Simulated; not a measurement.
Results of a calculation; reference values are marked as such.
Cd XXVIII, 21 electrons, occupied as [Ar] 3d3 (the NIST ground configuration). Level of theory: scalar-relativistic Kohn-Sham, exchange-only r2SCAN, spin-polarised, spherical densities, finite nucleus; open shells are filled with parallel spins first (spin-orbit coupling, left out, can overturn this in heavy ions); meta-GGA in the generalised Kohn-Sham scheme; Fermi nuclear charge, rms radius 4.6087 fm (a radial shooting solver on a logarithmic mesh with Libxc functionals).

Local quantities along the radius. ELF = 1/(1 + alpha^2) is the electron localisation function; alpha = (tau - tau_W)/tau_unif compares the Pauli kinetic energy density with that of the uniform gas (summed over spins); -r V(r) is the screened charge that the Kohn-Sham potential of spin up presents (atomic units); r v_xc is r times the local exchange-correlation potential of spin up (hartree bohr, multiplicative part alone). tau is taken from the large components.

r (bohr),ELF,alpha,-r V(r),r v_xc
0.002148,0.999,0.02423,47.64,-0.1468
0.002731,0.999,0.02565,47.53,-0.1720
0.003472,0.999,0.02792,47.38,-0.2028
0.004449,0.999,0.03156,47.20,-0.2412
0.005656,0.999,0.03702,46.97,-0.2852
0.00719,0.998,0.04558,46.68,-0.3358
0.00914,0.996,0.05956,46.32,-0.3927
0.01162,0.993,0.08366,45.88,-0.4550
0.01477,0.984,0.1281,45.34,-0.5220
0.01878,0.955,0.2162,44.70,-0.5938
0.02387,0.862,0.4000,43.92,-0.6579
0.03035,0.630,0.7663,42.92,-0.6231
0.03858,0.378,1.283,41.76,-0.5759
0.04943,0.331,1.423,40.56,-0.7078
0.06284,0.508,0.9842,39.22,-0.8370
0.07989,0.728,0.6113,37.79,-0.9995
0.1016,0.798,0.5025,36.21,-1.063
0.1291,0.658,0.7213,34.57,-1.035
0.1641,0.286,1.581,32.88,-0.9003
0.2086,0.275,1.625,31.44,-0.9806
0.2652,0.663,0.7131,30.37,-1.345
0.3372,0.829,0.4544,29.23,-1.325
0.4286,0.788,0.5184,28.46,-1.178
0.5449,0.507,0.9868,27.54,-0.4866
0.6983,0.080,3.381,27.11,-0.1022
0.8877,0.002,21.16,27.11,-0.1132
1.128,0.000,283.7,27.03,-0.02562

On this mesh the ELF has minima near r = 0.043, 0.19 bohr, which separate the shells, and maxima near 0.10 (0.80), 0.38 (0.83).

The run behind this needed 0.12 s on one thread of Intel Xeon Platinum 8375C. The host was shared with other jobs.
